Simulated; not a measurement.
Values are calculated unless marked as measured or tabulated.
Ionisation of neutral neptunium, [Rn] 5f4 6d1 7s2, to [Rn] 5f4 6d1 7s1 as the strength of local exchange is varied. Level of theory: Dirac Kohn-Sham, Slater X-alpha exchange (alpha = 2/3 is LDA exchange), no correlation, spin-unpolarised, spherical densities, point nucleus; open shells fill j = l - 1/2 first (a radial shooting solver on a logarithmic mesh with Libxc functionals).

alpha = 0.667: E(Np) (hartree) -28855.4195; exchange (hartree) -464.1133; IE (eV) 6.083; -e of the level emptied (eV) 3.566 (7s1/2); <r> of it (bohr) 4.081
alpha = 0.759: E(Np) (hartree) -28919.5082; exchange (hartree) -529.3340; IE (eV) 6.554; -e of the level emptied (eV) 3.986 (7s1/2); <r> of it (bohr) 3.988
alpha = 0.845: E(Np) (hartree) -28979.5491; exchange (hartree) -590.5628; IE (eV) 7.015; -e of the level emptied (eV) 4.404 (7s1/2); <r> of it (bohr) 3.904
alpha = 0.871: E(Np) (hartree) -28997.7261; exchange (hartree) -609.1235; IE (eV) 7.158; -e of the level emptied (eV) 4.534 (7s1/2); <r> of it (bohr) 3.879
alpha = 1.02: E(Np) (hartree) -29102.1182; exchange (hartree) -715.9354; IE (eV) 8.008; -e of the level emptied (eV) 5.321 (7s1/2); <r> of it (bohr) 3.741

NIST Atomic Spectra Database: 6.266 eV (measured). The Delta-SCF value meets it near alpha = 0.70. Spin polarisation and multiplet splitting are left out, so open shells lie too high by an amount that depends on their filling.

Beside tabulated values, note that spin-unpolarised runs miss the spin-polarisation part of the exchange energy of open shells.

Time and hardware: 10 timed runs behind this took 0.2 to 0.22 s of wall time each (median 0.21 s), on one thread (processor not recorded).
